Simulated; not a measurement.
Species: Cf3+. Configuration: [Rn] 5f9 (the NIST ground configuration). All-electron calculation, Dirac Kohn-Sham, B86b exchange with PBE correlation, spin-unpolarised, spherical densities, point nucleus; open shells fill j = l - 1/2 first. Program: a radial shooting solver on a logarithmic mesh with Libxc functionals.

Unscreened Slater integrals over Kohn-Sham orbitals (hartree). Large and small components are both included.

| integral | value |
|---|---|
| F0(5f7/2,5f7/2) | 0.79533 |
| F2(5f7/2,5f7/2) | 0.39290 |
| F4(5f7/2,5f7/2) | 0.25578 |
| F6(5f7/2,5f7/2) | 0.18752 |
| F0(5f7/2,5f5/2) | 0.80627 |
| F2(5f7/2,5f5/2) | 0.39859 |
| F4(5f7/2,5f5/2) | 0.25965 |
| G2(5f7/2,5f5/2) | 0.39798 |
| G4(5f7/2,5f5/2) | 0.25933 |
| G6(5f7/2,5f5/2) | 0.19021 |
| F0(5f7/2,6p3/2) | 0.61499 |
| F2(5f7/2,6p3/2) | 0.26545 |
| G2(5f7/2,6p3/2) | 0.16788 |
| G4(5f7/2,6p3/2) | 0.12475 |
| F0(5f7/2,6p1/2) | 0.68634 |
| G4(5f7/2,6p1/2) | 0.17162 |
| F0(5f5/2,5f5/2) | 0.81765 |
| F2(5f5/2,5f5/2) | 0.40483 |
| F4(5f5/2,5f5/2) | 0.26397 |
| F0(5f5/2,6p3/2) | 0.61944 |
| F2(5f5/2,6p3/2) | 0.26279 |
| G2(5f5/2,6p3/2) | 0.16049 |
| G4(5f5/2,6p3/2) | 0.12013 |
| F0(5f5/2,6p1/2) | 0.69266 |
| G2(5f5/2,6p1/2) | 0.23064 |
| F0(6p3/2,6p3/2) | 0.53976 |
| F2(6p3/2,6p3/2) | 0.29606 |
| F0(6p3/2,6p1/2) | 0.57773 |
| G2(6p3/2,6p1/2) | 0.29221 |
| F0(6p1/2,6p1/2) | 0.62953 |

Time and hardware: the run behind this took 0.3 s on one thread (processor not recorded).
